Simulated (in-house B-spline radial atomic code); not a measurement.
Inner levels of mendelevium as electrons are removed. A shift is the extra binding of the orbital against the neutral atom ([Rn] 5f13 7s2). The density at the nucleus is averaged over the nuclear charge. Computed with an all-electron radial atomic-structure program (B-spline basis): Dirac-Hartree-Fock, average of the configuration, finite nuclei.

```tsv
ion	configuration	shift of 1s1/2 (eV)	radius of 1s1/2 (bohr)	Σ<r²> (bohr²)	change of density at nucleus (bohr⁻³)
Md93+	[He] 2s2 2p4	11750.3	0.011784	0.016091	-625807
Md94+	[He] 2s2 2p3	12493.2	0.011778	0.013431	-648703
Md95+	[He] 2s2 2p2	13242.1	0.011771	0.010826	-672212
Md96+	[He] 2s2 2p1	13997.1	0.011764	0.008272	-696348
Md97+	[He] 2s2	14758	0.011757	0.0057696	-721125
Md98+	[He] 2s1	15486.1	0.011756	0.0030623	-1.5931e+06
Md99+	1s2	16218.8	0.01175	0.00039314	-2.4786e+06
Md100+	1s1	18463.6	0.011689	0.00019448	-6.87897e+06
```

Cost: 9 timed runs behind this took 0.12 to 2.2 s of wall time each (median 0.33 s), on one thread (processor not recorded).
